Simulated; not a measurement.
Input (HSE06/def2-TZVPD):

Input:
```yaml
crystal:
  periodic: [false, false, false]
  atoms:
    - {symbol: B, position_ang: [-0.00000000, -0.00000000, -0.20072794]}
    - {symbol: H, position_ang: [0.00000000, 0.00000000, 1.00363971]}
basis:
  gaussian:
    orbitals: def2-TZVPD
hamiltonian:
  xc: {name: HSE06}
total_charge: 1
magnetization: {spin_polarized: true, initial_magnetization: 1}
output: {forces: true}
```

Output:

```
WARN dft: RAYON_NUM_THREADS=1 ignored (pool sized by the plan → 1); use --threads N
Functional definition: HSE06
integrals: 0.00 GiB planned
216 factors; their error is unknown
integrals: 0.04 GiB planned
42 factors; integrals over basis functions are off by at most 5.3e-5 eV
mean field: 0.08 GiB planned
mean field evaluation 1: about -677.0477 eV, gradient 7.3e0 eV
mean field evaluation 2: about -677.4308 eV, gradient 2.0e0 eV
mean field evaluation 4: about -677.4623 eV, gradient 6.3e-2 eV
mean field evaluation 8: about -677.4557 eV, gradient 1.5e-3 eV
mean field -677.45567682 eV, -24.8960369273 hartree, gradient 1.0e-5 eV, S^2 0.752171; 0 other end points of the search recorded, 0 dependent functions left out
the calculation of the forces begins
reference -677.45571072 eV, -24.8960381730 hartree; 3, 2 occupied and 43, 44 virtual orbitals, 216 factors
Total energy: -677.45571072 eV, -24.8960381730 hartree
Atom 0 at    -0.000000    -0.000000    -0.200728 Å, force    -0.000000     0.000000    -0.092819 eV/Å
Atom 1 at     0.000000     0.000000     1.003640 Å, force     0.000000    -0.000000     0.092819 eV/Å
Dipole moment:     0.000000     0.000000    -0.020910 e Å
```
